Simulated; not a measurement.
An input meant for InEt2(nPr) (C7H17In) (charge 0, triplet; atoms displaced at random, 0.15 Å in each coordinate).

```yaml
crystal:
  periodic: [false, false, false]
  atoms:
    - {symbol: In, position_ang: [0.317718, 0.337480, 0.553307]}
    - {symbol: C, position_ang: [2.289142, 0.475403, 0.102907]}
    - {symbol: C, position_ang: [2.898868, 0.383083, 1.847691]}
    - {symbol: H, position_ang: [2.681470, 1.509153, -0.467509]}
    - {symbol: H, position_ang: [2.647327, -0.492517, -0.115304]}
    - {symbol: H, position_ang: [4.081601, 0.567014, 1.775403]}
    - {symbol: H, position_ang: [2.562111, 1.420060, 2.607862]}
    - {symbol: H, position_ang: [2.597833, -0.308132, 2.567072]}
    - {symbol: C, position_ang: [-0.841309, 2.583961, 0.616129]}
    - {symbol: C, position_ang: [-1.087071, 3.115684, -0.889773]}
    - {symbol: H, position_ang: [-0.122506, 3.366194, 1.213260]}
    - {symbol: H, position_ang: [-1.796454, 2.308885, 0.712989]}
    - {symbol: H, position_ang: [-1.597870, 3.896915, -1.252115]}
    - {symbol: H, position_ang: [-0.120514, 3.117295, -1.488177]}
    - {symbol: H, position_ang: [-1.610031, 2.362754, -1.837347]}
    - {symbol: C, position_ang: [-0.946297, -1.350910, 0.322549]}
    - {symbol: C, position_ang: [-1.001703, -1.997695, -0.902418]}
    - {symbol: C, position_ang: [-1.965614, -3.321064, -0.621684]}
    - {symbol: H, position_ang: [-1.915951, -1.398233, 0.792014]}
    - {symbol: H, position_ang: [-0.286978, -2.175502, 1.214714]}
    - {symbol: H, position_ang: [0.092245, -2.118931, -1.571163]}
    - {symbol: H, position_ang: [-1.472733, -1.427712, -1.651132]}
    - {symbol: H, position_ang: [-2.688187, -3.191351, -0.731779]}
    - {symbol: H, position_ang: [-1.787720, -3.716782, -2.109168]}
    - {symbol: H, position_ang: [-1.181993, -4.253140, -0.589738]}
basis:
  gaussian: {orbitals: def2-SVPD, fitting: {mean_field: def2-universal-jkfit}}
magnetization: {spin_polarized: true, initial_magnetization: 2}
hamiltonian: {xc: {name: HF}}
correlation: {method: mp2, frozen_orbitals: {In: 9}}
scf: {lower_state_search: off}
output: {forces: true}
```

```sh
$ dft run in.yaml --threads 4 --pin off --events-out ev --progress --plain --max-ram 6963MiB
```

It prints (some lines left out):

```
Functional definition: HF
Error: "frozen_orbitals" has no count for C
```

In this input frozen orbitals are typed for one element alone, and the program wants a count for each (the count typed has to fit that element's core, too). The program refused the input.

Time and hardware: the run behind this (25 atoms in its input) lasted 0.05 s of wall time on 4 threads of Arm Neoverse V2. The host was shared, and the program was a development build.
